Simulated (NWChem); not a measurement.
```json
[
 {"": "A", "SMILES": "C#CCS", "formula": "C3H4S", "geometry optimised at": "B3LYP/6-31G* (spherical d)"},
 {"": "B", "SMILES": "O[Se]O", "formula": "H2SeO2", "geometry optimised at": "PBE0/def2-SVP"},
 {"": "C", "SMILES": "O[Te]S", "formula": "H2TeSO", "geometry optimised at": "PBE0/def2-SVP"},
 {"": "D", "SMILES": "FB(C)[SeH]", "formula": "CH4BFSe", "geometry optimised at": "PBE0/def2-SVP"}
]
```

Question: Rank by dipole moment, lowest first, as NWChem gives it at PW6B95/def2-SVP; def2 core potentials past Kr. Flexible species stand in one conformer each, which need not be the lowest.

Answer: C (0.92 D), A (1.51 D), D (1.82 D), B (2.99 D)
